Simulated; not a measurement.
Kinetic energies: the exact non-interacting value of the Kohn-Sham orbitals and orbital-free approximations, as 100 (|E| - |E exact|)/|E exact|, negative where the magnitude is too small. Species: Fr4+ [Hg] 6p3; Mg+ [Ne] 3s1; Hf4+ [Xe] 4f14; Cd2+ [Kr] 4d10. Method: non-relativistic Kohn-Sham, PBE, spin-polarised, spherical densities, point nucleus; computed with a radial shooting solver on a logarithmic mesh with Libxc functionals. Every spin shell is full or empty, so the densities are truly spherical. Functionals are evaluated on that one density, not self-consistently.

| functional | Fr4+ | Mg+ | Hf4+ | Cd2+ |
|---|---|---|---|---|
| exact (hartree) | 22471.4 | 199.333 | 14318.4 | 5463.91 |
| Thomas-Fermi | -4.48 | -7.92 | -4.83 | -5.35 |
| von Weizsacker | -65.58 | -33.59 | -63.26 | -57.88 |
| TF + vW | +29.94 | +58.48 | +31.90 | +36.77 |
| TF + vW/9 | -0.65 | -0.54 | -0.75 | -0.67 |
| TF + vW/5 | +2.41 | +5.36 | +2.51 | +3.07 |
| LC94 | +0.04 | +0.08 | -0.04 | +0.08 |
| APBEK | +0.06 | +0.21 | 0.00 | +0.13 |
| revAPBEK | +0.19 | +0.64 | +0.14 | +0.31 |
| Thakkar | -0.79 | -0.03 | -0.80 | -0.55 |
| Pearson | -0.80 | -1.99 | -0.92 | -0.92 |
| PG1 | +12.03 | +28.01 | +12.90 | +15.34 |
| DePristo-Kress | -0.18 | -0.06 | -0.24 | -0.08 |
| Ernzerhof | -0.45 | +0.26 | -0.53 | -0.38 |

Run times: 4 timed runs behind this needed 0.18 to 0.3 s of wall time each, on one thread (processor not recorded).
